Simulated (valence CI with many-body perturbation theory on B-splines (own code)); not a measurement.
Cn8+: key properties

Method: valence CI with perturbative core correlation (CI+MBPT): four valence electrons over a frozen Dirac-Fock core [Rn] 5f14, a basis of 7 s, 7 p, 8 d, 6 f, 4 g, 1 h functions for each j, with the one-electron correlation potential Σ1 (screened to all orders), the two-electron term Σ2, the three-electron term Σ3, Breit, model QED; selected single and double excitations, second order for the rest, scaled by the run's own slope (own B-spline code, finite nucleus).

No measured levels were compared; by estimate terms of the open shell hold to 2 to 4 % of their energy, and close levels can change places; different configurations can be misplaced against each other by 1,000 to 8,000 cm⁻¹. Only levels of the ground parity were solved; by the run's estimate the other parity begins above the list, which can be wrong where configurations are misplaced. The start configuration was taken from a lighter ion of the sequence.

Levels are named by their leading jj configuration (3d3/2^4 stands for four electrons in 3d with j = 3/2), which in mixed levels can hold well under half, so a name can repeat and another be missing.

Rates and lifetimes use the calculated energies. Strong lines usually hold to 10 to 20 %, long lifetimes can be off by a factor of two.

**Question.** What is the ground level?

**Answer.** (6d3/2^4) J=0, composition 57 % 6d⁴ ³P + 32 % 6d⁴ ⁵D + 10 % 6d⁴ ¹S.

**Question.** How well does LS coupling describe the low levels?

**Answer.** Among the lowest 20 levels the leading LS term, summed over configurations, holds 48 % on average. For single configurations the figures are 47 % in LS and 89 % in jj coupling. Terms mix most in the J = 4 level at 41414 cm⁻¹, where the leading one holds 30 %.

**Question.** What is the ionisation energy?

**Answer.** 120.37 eV.

Run time: the calculation behind this took 1.8 min of wall time on one thread of Arm Neoverse V2. The host was shared with other jobs, which can slow a run.
